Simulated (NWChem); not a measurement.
|  | SMILES | formula | geometry optimised at |
|---|---|---|---|
| A | [CH3][AlH2] | CH5Al | PBE0/def2-SVP |
| B | BC | CH5B | PBE0/def2-SVP |
| C | [InH2][CH3] | CH5In | PBE0/def2-SVP |
| D | C[TeH] | CH4Te | PBE0/def2-SVP |

### Question
Rank by vertical ionisation energy (ΔSCF), lowest first, as NWChem gives it at CAM-B3LYP/def2-SVP; def2 core potentials past Kr.

### Answer
D (8.38 eV), C (10.27 eV), A (10.86 eV), B (11.78 eV)
